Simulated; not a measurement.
The plutonium ion Pu30+, 64 electrons, occupied as [Kr] 4d10 4f14 5s2 5p2.

Calculated with a radial shooting solver on a logarithmic mesh with Libxc functionals: Dirac Kohn-Sham, exchange-only PBE, spin-unpolarised, spherical densities, finite nucleus; open shells fill j = l - 1/2 first; Fermi nuclear charge, rms radius 5.8948 fm.

Energy parts (eV):
part                   energy
total              -796601.45
kinetic             988069.51
electron-nucleus  -2011020.93
Hartree             238876.78
exchange            -12526.81

Orbitals (lengths in bohr, moments of r in powers of bohr; <r^-3> diverges for s and p1/2; r(90%) holds 90 % of the orbital's charge):
| orbital | occ. | eigenvalue (eV) | <r^-3> | r(90%) |
|---|---|---|---|---|
| 1s1/2 | 2 | -122741.7 | - | 0.0246 |
| 2s1/2 | 2 | -23810.21 | - | 0.0867 |
| 2p1/2 | 2 | -23036.53 | - | 0.0749 |
| 2p3/2 | 4 | -18772.87 | 38250 | 0.0888 |
| 3s1/2 | 2 | -6672.388 | - | 0.210 |
| 3p1/2 | 2 | -6314.589 | - | 0.202 |
| 3p3/2 | 4 | -5323.749 | 9608 | 0.228 |
| 3d3/2 | 4 | -4752.552 | 1716 | 0.204 |
| 3d5/2 | 6 | -4553.393 | 1304 | 0.211 |
| 4s1/2 | 2 | -2316.521 | - | 0.439 |
| 4p1/2 | 2 | -2152.595 | - | 0.441 |
| 4p3/2 | 4 | -1886.485 | 2624 | 0.490 |
| 4d3/2 | 4 | -1624.066 | 445.0 | 0.493 |
| 4d5/2 | 6 | -1574.687 | 329.6 | 0.507 |
| 4f5/2 | 6 | -1230.068 | 84.15 | 0.501 |
| 4f7/2 | 8 | -1216.566 | 78.68 | 0.507 |
| 5s1/2 | 2 | -1080.426 | - | 0.829 |
| 5p1/2 | 2 | -1010.241 | - | 0.851 |
| 5p3/2 | 0 | -927.4643 | 843.6 | 0.922 |

The highest occupied level is 5p1/2 at -1010.2 eV. Summed over all electrons, <r^2> = 6.083 bohr^2, which gives a Langevin (diamagnetic) susceptibility term of -4.82 x 10^-6 cm^3/mol. The density falls to 0.001 e/bohr^3 at r = 1.35 bohr. The electron density at the nucleus is 7.248e+06 e/bohr^3.

Cost: the calculation behind this needed 0.17 s of wall time on one thread (processor not recorded).
